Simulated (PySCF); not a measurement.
The aim was a calculation of H$_{3}$O$_{4}$P, charge -1, doublet, geometry from GFN2-xTB (a state made from the parent by changing its charge; the spin is typed, not shown lowest) (in this run its highest filled SCF level lies above zero, so its values depend strongly on the basis, on diffuse functions most of all) with SVWN5/6-31G** in PySCF.

The PySCF input:
```python
from pyscf import gto, scf, dft

mol = gto.Mole()
mol.atom = '''
O     0.65738853    0.78994277
P     0.05538012   -0.13965985    0.15998664
O     1.30239840   -0.33548730   -0.63760686
O    -1.18992861   -1.28382886   -0.80885675
O    -0.81182172    1.16052664   -0.36088528
H     1.59934532    0.73366670    1.43279398
H    -0.64615389   -2.04297136   -1.00115575
H    -1.44818583    0.75497630   -0.94624700
'''
mol.basis = '6-31g**'
mol.charge = -1
mol.spin = 1
mol.verbose = 4
mol.build()

mf = dft.UKS(mol)
mf.xc = 'lda,vwn'
mf.kernel()
```

The log (banner, timings and long lists left out):

```
Traceback (most recent call last):
  File "input.py", line 18, in <module>
  File "site-packages/pyscf/gto/mole.py", line 2558, in build
  File "site-packages/pyscf/gto/mole.py", line 392, in format_atom
  File "site-packages/pyscf/gto/mole.py", line 4028, in from_zmatrix
ValueError: Zmatrix format error at L1 P     0.05538012   -0.13965985    0.15998664
```

Diagnose this run.

The z coordinate of atom 1 was lost. The program stops before any SCF cycle: `ValueError: Zmatrix format error at L1 P     0.05538012   -0.13965985    0.15998664`. Mend: give three coordinates.
```diff
 mol.atom = '''
-O     0.65738853    0.78994277
+    O     0.65738853    0.78994277    1.57170001
```
The mended run converges to -640.67964 Eh.
